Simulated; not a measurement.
Values are calculated unless marked as measured or tabulated.
Initial-state core-level shifts of neutral thorium when its valence configuration changes from [Rn] 6d2 7s2. Code: a radial shooting solver on a logarithmic mesh with Libxc functionals. Model: scalar-relativistic Kohn-Sham, PBE, spin-polarised, spherical densities, finite nucleus; open shells are filled with parallel spins first (spin-orbit coupling, left out, can overturn this in heavy ions); Fermi nuclear charge, rms radius 5.7848 fm. Shifts are changes of the shell-averaged eigenvalues in eV (positive: less bound); the change of the density at the nucleus, which sets a Mossbauer isomer shift, is in e/bohr^3, on a base of 5.728e+06.

valence              2s      4s      5p      6s  density at nucleus
5f1 6d2 7s1      +5.055  +5.299  +5.138  +3.565              -212.3
5f1 6d1 7s2      +4.092  +4.360  +4.192  +2.532               -93.0
5f1 7s2 7p1      +1.735  +2.030  +1.867  +0.164               -55.4
7s2 7p2          -5.343  -5.295  -5.233  -5.065               +94.7
5f1 6d1 7s1 7p1  +2.943  +3.208  +3.043  +1.389              -199.9
5f1 6d2 7p1      +3.859  +4.103  +3.940  +2.328              -336.3
6d1 7s2 7p1      -2.661  -2.642  -2.618  -2.559               +46.6

Time and hardware: 8 timed runs behind this took 0.31 to 0.33 s of wall time each (median 0.32 s), on one thread of Arm Neoverse V2. The hosts were shared with other jobs.
